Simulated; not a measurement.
Spin states of H4Si2 ([SiH3][SiH]). Each multiplicity (1, 3) was relaxed separately from this start (or a copy with other small noise):

```xyz
6

Si    -0.6259     0.0624     0.0099
Si     1.4878     0.7358    -0.0602
H     -0.8470    -0.7322     1.2452
H     -1.5316     1.1519     0.0014
H     -0.8969    -0.8106    -1.1809
H      2.4137    -0.4073    -0.0154
```

Charge 0. Energies are electronic, without zero-point terms. Only these multiplicities were tried. The multiplicity alone is fixed; the spatial state is the one that the search reached.

Question: Which multiplicity is lowest with PBE/def2-TZVP (unrestricted), and by how much?

Answer: Singlet < triplet. The singlet lies lowest; the triplet follows 10.5 kcal/mol above it.

```
state    ΔE (kcal/mol)  <S²>  point group     bonding  Hessian
-------  -------------  ----  -----------  ----------  -------
singlet            0.0  0.00           C1  same bonds  minimum
triplet           10.5  2.00           Cs  same bonds  minimum
```

- singlet: Distances (Å): Si1–Si2 2.379, Si1–H3 1.499, Si1–H4 1.498, Si1–H5 1.513, Si2–H6 1.540; angles (°): Si2–Si1–H3 118.8, Si2–Si1–H4 116.3, Si2–Si1–H5 97.7, H3–Si1–H4 108.6, H3–Si1–H5 107.2, H4–Si1–H5 106.8, Si1–Si2–H6 87.7.
- triplet: Distances (Å): Si1–Si2 2.326, Si1–H3 1.499, Si1–H4 1.495, Si1–H5 1.499, Si2–H6 1.504; angles (°): Si2–Si1–H3 111.6, Si2–Si1–H4 106.9, Si2–Si1–H5 111.8, H3–Si1–H4 109.0, H3–Si1–H5 108.5, H4–Si1–H5 109.0, Si1–Si2–H6 122.5.
